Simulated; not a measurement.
A set of 12 reactions (substitution), with CCSD(T)/CBS values in kJ/mol:

```
                                                                                  reaction     ΔE
                               `C#[C][SnH2][CH3]` + `NC(N)=S` → `CNC(N)=S` + `C#[C][SnH3]`   58.4
                              `C[SiH]1[NH][AlH]1` + `C=CS` → `C=CSC` + `[NH]1[AlH][SiH2]1`   45.8
                          `C=[C](C)[AlH][CH3]` + `CNC=N` → `C/N=C/NC` + `C=[CH][AlH][CH3]`   23.5
                                        `C[CH](F)[SnH2][F]` + H–F → `CC(F)F` + `[F][SnH3]`   11.2
`CC1=CC(C)=[O+][B-](O)(F)O1` + `[OH][Sn][OH]` → `CC1=CC(C)=[O+][Sn-]([OH])[O]1` + `OB(O)F`  -72.9
                                     `[SiH3]OC([SiH3])S` + H–F → `FC([SiH3])S` + `O[SiH3]`   10.5
                                           `CS[S][GeH3]` + `OCBF` → `COCBF` + `S[S][GeH3]`   53.5
      `C=[C](C)[AlH][CH3]` + `O[SiH2][SiH](O)F` → `CO[SiH2][SiH](O)F` + `C=[CH][AlH][CH3]`   62.8
                          `FC[SiH]([SiH3])[SiH3]` + `OBF` → `FBOCF` + `[SiH3][SiH2][SiH3]`   34.1
                                       `C=C[Si](N)(N)Cl` + CH₃OH → `C=COC` + `N[SiH](N)Cl`   50.3
                        `CB(Cl)OC(C)=O` + `C[O][GaH][OH]` → `C[O][GaH][O]C` + `CC(=O)OBCl`  114.1
                                                     `N#CB(F)F` + `OCO` → `N#COCO` + `FBF`  115.2
```

Calculated with an electronic-structure code (gas phase, PBE0-D4/def2-TZVP geometries, no zero-point term in ΔE). CCSD(T)/CBS adds triple-zeta CCSD(T) − MP2 to the extrapolated MP2 energy (def2 sets, frozen cores). This one scheme is used for every species. Functionals use def2-TZVPP. B3LYP here is the variant with VWN-RPA as its local correlation; programs differ in this. Elements past krypton have def2 core potentials. For Ga, Ge, Sn outer-core shells are correlated without core-valence functions, which leaves a few kJ/mol of doubt a bond. Scalar relativity is left out up to krypton. One conformer a species, not always the lowest.

Give the mean, mean absolute and largest difference (level minus CCSD(T)/CBS, kJ/mol) for: PBE-D4, ωB97X-V, ωB97M-V, B2PLYP, PBE, PBE0, B3LYP, HF/def2-TZVPP, MP2/def2-TZVPP, SCS-MP2/def2-TZVPP, CCSD(T)/def2-TZVPP, MP2/def2-QZVPP, SCS-MP2/def2-QZVPP, CCSD/CBS(def2). (Best estimate.)

The program gave:
```tsv
level	mean	mean absolute	largest
PBE-D4	-4.4	6.3	-19.3
ωB97X-V	-7.6	8.4	-22.9
ωB97M-V	-4.3	5.1	-18.9
B2PLYP	-6.8	6.9	-18.0
PBE	-6.6	8.4	-18.8
PBE0	-6.1	7.4	-20.3
B3LYP	-10.6	10.7	-24.9
HF/def2-TZVPP	-17.4	17.4	-48.7
MP2/def2-TZVPP	1.2	1.8	5.4
SCS-MP2/def2-TZVPP	-3.7	3.8	-10.2
CCSD(T)/def2-TZVPP	-3.2	4.0	-11.3
MP2/def2-QZVPP	3.0	3.1	6.0
SCS-MP2/def2-QZVPP	-1.9	1.9	-3.9
CCSD/CBS(def2)	-1.3	1.6	-4.0
```

The largest T1 diagnostic in the set is 0.018, for `[OH][Sn][OH]` (customary mark 0.02).

CCSD(T)/CBS is a level of theory with its own doubt, and the functionals carry their triple-zeta basis error, so these figures describe this set and don't rank the functionals.

Wall-clock times of runs on species here (2 to 18 atoms): PBE-D4/def2-TZVPP single point (45 runs), 0.2 to 15 s each on 2 to 4 threads, plus one NVIDIA H100 GPU for 6 of the runs; B97M-V/def2-TZVPP single point (34 runs), 0.45 to 19 s each on 2 to 4 threads, plus one NVIDIA H100 GPU for 2 of the runs; PBE0-D4/def2-TZVP relaxation (45 runs), 0.76 s to 2.2 min each on 2 to 4 threads, plus one NVIDIA H100 GPU for 7 of the runs; PBE0-D4/def2-TZVP vibrational analysis (32 runs), 1.2 s to 3.6 min each on 2 to 4 threads, plus one NVIDIA H100 GPU for one of the runs. They ran on various AMD EPYC, Arm Neoverse and Intel Xeon processors (where recorded). Some hosts and some GPUs were shared, so the times are rough. The program was a development build.
